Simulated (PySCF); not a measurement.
Here is a job for PySCF.
```python
from pyscf import gto, scf, dft

mol = gto.M(
    atom='''
O     0.008380    0.001641    0.099256
H    -0.053207    0.866383   -0.409792
H    -0.013837   -0.879508   -0.384257
''',
    basis='aug-cc-pvdz',
    charge=1,
    spin=1,
    verbose=4,
)

mf = dft.UKS(mol)
mf.xc = 'r2scan'
mf.grids.atom_grid = (99, 590)
mf.grids.prune = None
mf.kernel()
```

### Question
What does this run give for the nuclear repulsion energy, total energy, number of basis functions?

### Answer

```yaml
nuclear_repulsion_energy: 8.7249 Eh
total_energy: -75.940695 Ha
number_of_basis_functions: 41
```

These values belong to the state on which the SCF converged, which isn't shown to be the lowest.
